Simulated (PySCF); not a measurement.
Write Cartesian coordinates for `C[SiH2]SC` as optimised with GFN2-xTB.

```
atom  x, y, z in Å
C1    -2.2711    0.1730   -0.1577
Si2   -0.5396   -0.5586   -0.3163
S3     0.7936    0.8092    0.6685
C4     2.3713   -0.0578    0.4106
H5    -3.0017   -0.4732   -0.6323
H6    -2.3298    1.1499   -0.6279
H7    -2.5539    0.2928    0.8838
H8    -0.0989   -0.6754   -1.7073
H9    -0.4083   -1.8555    0.3503
H10    2.3337   -1.0340    0.8836
H11    3.1433    0.5490    0.8719
H12    2.5626   -0.1582   -0.6531
```

Any rigid rotation of these coordinates is as good. Atoms count from 1 in this order. Si2 (SiH2 silicon) is tetrahedral (angles from 106.5° to 112.8°). The 4 heavy atoms lie in one plane (0.000 Å rms).

Bonds between heavy atoms (Å): C1–Si2 1.886, Si2–S3 2.149, S3–C4 1.819.

Computed geometry: GFN2-xTB, gas phase.

Point group: Cs (tolerance 0.08 Å). GFN2-xTB frequencies: not computed here. The numbers are those of one conformer (C1–Si2–S3–C4 180°).

The PBE0/pcSseg-1 NMR shielding run behind this (12 atoms in its input) needed 9.1 s of wall time on one thread of Arm Neoverse V2, with a peak memory of 0.57 GiB. The host was shared, so the time is rough.
